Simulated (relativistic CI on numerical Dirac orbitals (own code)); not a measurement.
# Calculated levels, Mc⁹⁸⁺

Calculated at this level of theory: Dirac-Coulomb-Breit CI, separate exchange-only KLI orbitals for each configuration, QED by a radiative potential, unscaled Slater integrals (own radial code, finite nucleus).

Configuration list (outside the closed core [Ne]): 3s²3p⁵, 3s²3p⁴3d, 3s3p⁶, 3s3p⁵3d, 3s3p⁴3d², 3p⁶3d, 3s²3p⁴4s, 3s²3p³3d4p, 3s²3p⁴4p, 3s3p⁴3d4s, 3s²3p⁴4d, 3s²3p⁴4f, 3p⁶4s, 3s3p⁵4s, 3p⁶4p, 3s3p⁵4p, 3s²3p⁴5s, 3s²3p³4s4p, 3p⁵3d4p, 3s3p⁵4d, 3s²3p⁴5p, 3s3p⁵4f, 3s²3p⁴5d, 3s²3p⁴5f, 3s²3p⁴5g, 3s3p⁴4s², 3s²3p⁴6s, 3s²3p⁴6p, 3s²3p³3d², 3s²3p²3d³, 3s3p³3d³, 3s²3p²3d²4s, 3s²3p²3d²4p, 3s²3p²3d²4d, 3p⁵3d², 3p⁴3d³, 3p⁴3d²4s, 3p⁴3d²4p, 3p⁴3d²4d, 3s²3p³3d4s, 3s3p³3d²4s, 3s²3p²3d4s², 3s²3p²3d4s4p, 3s²3p²3d4s4d, 3s²3p³4s², 3s3p³3d4s², 3s²3p²4s²4p, 3s²3p²4s²4d, 3p⁵3d4s, 3p⁴3d4s², 3p⁴3d4s4p, 3p⁴3d4s4d, 3s²3p³4p², 3s²3p²3d4p², 3s3p³3d4p², 3s²3p²4s4p², 3s²3p²4p³, 3s²3p²4p²4d. Double excitations out of closed p, d and f shells are left out; levels of such configurations are missing from the list, as are those of other unlisted configurations, and high levels can miss mixing partners. These lack a partner that the ground configuration has and come out too high: 3s²3p⁴4f, 3s3p⁵4p, 3s²3p⁴5s, 3s3p⁵4d, 3s²3p⁴5p.

The lowest level is 3s²3p⁵ ²P°3/2, with 100 % of that term; Hund's rules for 3s²3p⁵ give ²P° with J = 3/2, in agreement.

```tsv
No.	Configuration	Term	J	E (eV)	%	jj configuration (%)
1	3s²3p⁵	²P°	3/2	0.00	100	3p3/2^3 (100)
2	3p⁴(1D)3d	²D	3/2	421.90	34	3p3/2^2 3d3/2 (100)
3	3p⁴(3P)3d	⁴D	5/2	433.88	30	3p3/2^2 3d3/2 (100)
4	3p⁴(3P)3d	²F	7/2	434.36	38	3p3/2^2 3d3/2 (100)
5	3p⁴(3P)3d	⁴P	1/2	435.77	54	3p3/2^2 3d3/2 (100)
6	3p⁴(1S)3d	²D	3/2	473.00	65	3p3/2^2 3d3/2 (100)
7	3p³(2P°)3d²(3F)	⁴F°	3/2	870.33	27	3p3/2 3d3/2^2 (100)
8	3p³(2P°)3d²(3F)	²G°	7/2	881.27	27	3p3/2 3d3/2^2 (100)
9	3s²3p³3d²	²F°	5/2	881.69	25	3p3/2 3d3/2^2 (100)
10	3p³(2P°)3d²(3F)	⁴D°	1/2	883.44	48	3p3/2 3d3/2^2 (100)
11	3p³(2P°)3d²(1S)	²P°	3/2	930.97	25	3p3/2 3d3/2^2 (100)
12	3p⁴(1D)3d	²F	7/2	1022.97	50	3p3/2^2 3d5/2 (100)
13	3p⁴(3P)3d	⁴F	9/2	1024.58	67	3p3/2^2 3d5/2 (100)
14	3p⁴(3P)3d	²P	1/2	1044.60	65	3p3/2^2 3d5/2 (100)
15	3p⁴(1S)3d	²D	5/2	1078.43	57	3p3/2^2 3d5/2 (100)
16	3p⁴(3P)3d	²P	3/2	1090.61	46	3p3/2^2 3d5/2 (100)
17	3p⁴(3P)3d	²D	5/2	1097.43	65	3p3/2^2 3d5/2 (100)
18	3p²(3P)3d³(2D)	⁴F	3/2	1349.72	32	3p1/2^2 3d3/2^3 (100)
19	3p³(2P°)3d²(3F)	⁴G°	9/2	1463.34	33	3p3/2 3d3/2 3d5/2 (100)
20	3p³(2P°)3d²(3F)	⁴F°	7/2	1473.49	22	3p3/2 3d3/2 3d5/2 (100)
21	3p³(2P°)3d²(1G)	²H°	11/2	1493.25	44	3p3/2 3d3/2 3d5/2 (100)
22	3p³(2P°)3d²(3F)	²F°	5/2	1495.43	24	3p3/2 3d3/2 3d5/2 (100)
23	3p³(2P°)3d²(3F)	⁴D°	3/2	1495.77	33	3p3/2 3d3/2 3d5/2 (100)
24	3p³(2D°)3d²(3P)	⁴P°	1/2	1496.86	39	3p3/2 3d3/2 3d5/2 (100)
25	3p³(2P°)3d²(3P)	⁴D°	5/2	1497.61	27	3p3/2 3d3/2 3d5/2 (100)
26	3s²3p³3d²	²F°	7/2	1504.74	32	3p3/2 3d3/2 3d5/2 (100)
27	3p³(2P°)3d²(3F)	²G°	7/2	1526.12	24	3p3/2 3d3/2 3d5/2 (100)
28	3p³(2P°)3d²(3P)	²D°	5/2	1526.55	25	3p3/2 3d3/2 3d5/2 (100)
29	3p³(2P°)3d²(1G)	²G°	9/2	1533.78	39	3p3/2 3d3/2 3d5/2 (100)
30	3p³(2P°)3d²(3P)	²P°	3/2	1534.55	23	3p3/2 3d3/2 3d5/2 (100)
31	3p³(2P°)3d²(3P)	²D°	3/2	1551.10	27	3p3/2 3d3/2 3d5/2 (100)
32	3p³(2P°)3d²(1G)	²F°	5/2	1559.67	48	3p3/2 3d3/2 3d5/2 (100)
33	3p³(2P°)3d²(3P)	²P°	1/2	1566.17	49	3p3/2 3d3/2 3d5/2 (100)
34	3p²(1S)3d³(4F)	⁴F	5/2	1954.57	33	3p1/2^2 3d3/2^2 3d5/2 (100)
35	3p²(1S)3d³(4P)	⁴P	3/2	1965.46	19	3p1/2^2 3d3/2^2 3d5/2 (100)
36	3p²(1S)3d³(2H)	²H	9/2	1967.27	28	3p1/2^2 3d3/2^2 3d5/2 (100)
37	3p²(1S)3d³(2G)	²G	7/2	1971.25	26	3p1/2^2 3d3/2^2 3d5/2 (100)
38	3p²(1S)3d³(4P)	⁴P	1/2	1975.03	31	3p1/2^2 3d3/2^2 3d5/2 (100)
39	3p²(1S)3d³(2D)	²D	5/2	2023.64	26	3p1/2^2 3d3/2^2 3d5/2 (100)
40	3p³(2P°)3d²(3F)	⁴G°	11/2	2084.09	45	3p3/2 3d5/2^2 (100)
41	3p³(2P°)3d²(1D)	²D°	5/2	2104.68	32	3p3/2 3d5/2^2 (100)
42	3p³(2P°)3d²(1D)	²F°	7/2	2108.53	32	3p3/2 3d5/2^2 (100)
43	3p³(2P°)3d²(3F)	⁴F°	9/2	2114.07	42	3p3/2 3d5/2^2 (100)
44	3p³(2P°)3d²(1D)	²P°	1/2	2139.72	48	3p3/2 3d5/2^2 (100)
45	3p³(2P°)3d²(3F)	²F°	7/2	2164.51	35	3p3/2 3d5/2^2 (100)
46	3p³(2P°)3d²(3F)	²D°	5/2	2170.80	33	3p3/2 3d5/2^2 (100)
47	3p³(2P°)3d²(1S)	²P°	3/2	2171.94	34	3p3/2 3d5/2^2 (100)
48	3p³(2P°)3d²(1S)	²P°	3/2	2193.01	33	3p3/2 3d5/2^2 (99)
49	3p²(1S)3d³(4F)	⁴F	7/2	2574.17	26	3p1/2^2 3d3/2 3d5/2^2 (100)
50	3p²(1S)3d³(4F)	⁴F	9/2	2581.41	22	3p1/2^2 3d3/2 3d5/2^2 (100)
51	3p²(1S)3d³(2H)	²H	11/2	2595.53	39	3p1/2^2 3d3/2 3d5/2^2 (100)
52	3p²(3P)3d³(2D)	⁴F	3/2	2595.97	23	3p1/2^2 3d3/2 3d5/2^2 (100)
53	3p²(1S)3d³(4P)	⁴P	5/2	2600.26	23	3p1/2^2 3d3/2 3d5/2^2 (100)
54	3p²(1S)3d³(2P)	²P	1/2	2600.66	27	3p1/2^2 3d3/2 3d5/2^2 (100)
55	3p²(1S)3d³(2F)	²F	7/2	2616.19	31	3p1/2^2 3d3/2 3d5/2^2 (100)
56	3p²(1S)3d³(2F)	²F	5/2	2621.21	27	3p1/2^2 3d3/2 3d5/2^2 (100)
57	3p²(1S)3d³(2D)	²D	3/2	2662.20	40	3p1/2^2 3d3/2 3d5/2^2 (100)
58	3p²(1S)3d³(4F)	⁴F	9/2	3204.76	27	3p1/2^2 3d5/2^3 (100)
59	3p²(1S)3d³(2D)	²D	3/2	3233.79	24	3p1/2^2 3d5/2^3 (100)
60	3p²(1S)3d³(2D)	²D	5/2	3251.90	25	3p1/2^2 3d5/2^3 (100)
61	3s²3p⁵	²P°	1/2	3441.70	99	3p1/2 3p3/2^4 (99)
62	3s3p⁶	²S	1/2	3814.08	58	3s (58)
63	3p⁴(3P)3d	⁴D	1/2	3844.97	65	3p1/2 3p3/2^3 3d3/2 (84)
64	3p⁴(3P)3d	⁴F	3/2	3858.00	38	3p1/2 3p3/2^3 3d3/2 (99)
65	3p⁴(1D)3d	²G	7/2	3866.16	60	3p1/2 3p3/2^3 3d3/2 (100)
66	3p⁴(3P)3d	⁴F	5/2	3867.53	50	3p1/2 3p3/2^3 3d3/2 (100)
67	3p⁴(3P)3d	²D	5/2	3931.15	40	3p1/2 3p3/2^3 3d3/2 (99)
68	3p⁴(1D)3d	²D	3/2	3939.35	35	3p1/2 3p3/2^3 3d3/2 (99)
69	3p⁴(1D)3d	²P	1/2	3962.96	32	3p1/2 3p3/2^3 3d3/2 (74)
70	3s3p⁵3d	⁴P°	1/2	4208.68	75	3s 3p3/2^3 3d3/2 (86)
```

Energies count from the lowest computed level; ° marks odd parity. Percentages are summed over parent terms; the parents shown are those of the largest component, closed shells are left out there. Filled j subshells are mostly left out of the jj labels.

The mean weight of the leading LS term, summed over parents, in these 70 levels is 39 %, and that of the leading jj configuration (from the same eigenvectors) 98 %, so jj coupling describes them better and the LS labels are nominal.

At this charge energies of transitions that change n are usually good to better than 1 %, and those within a shell (Δn = 0) to a few per cent.

LS names give the leading component of a level, which can be under half, so a name can repeat, a term be missing and a line seem to break the LS rules.

The calculation behind this took 15 s of wall time on one thread of Arm Neoverse V1. The host was shared, so the time is rough.
